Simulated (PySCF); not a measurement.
HCl$_{3}$OZr, triplet, geometry from GFN2-xTB (such geometries of metal compounds can be far from the true shape) (the triplet is an excited state: Zr(IV) is d$^0$ here, and the ground state is a closed-shell singlet) (core potentials on Zr).

PySCF was given this input:
```python
from pyscf import gto, scf

mol = gto.Mole()
mol.atom = '''
    Zr   -0.327492    0.364466   -0.052219
    Cl    1.582164    1.384855   -0.783012
    Cl    0.419074   -0.999974    1.748496
    Cl   -0.122131   -1.861194   -0.868246
    O    -2.010622    1.102674    0.052934
    H    -2.760144    1.697322    0.012243
'''
mol.basis = 'def2-svp'
mol.ecp = {'Zr': 'def2-svp'}
mol.charge = 0
mol.spin = 2
mol.verbose = 4
mol.build()

mf = scf.UHF(mol)
mf.kernel()
```

### Question
Give the dipole moment at the level HF/def2-SVP (PySCF).

### Answer
3.35 D

### Question
Give the Mulliken (on the basis functions themselves) charges in atom order at the level HF/def2-SVP.

### Answer
Zr1 1.08, Cl2 -0.40, Cl3 -0.16, Cl4 -0.16, O5 -0.59, H6 0.23

These values belong to the state on which the SCF converged, which isn't shown to be the lowest triplet.
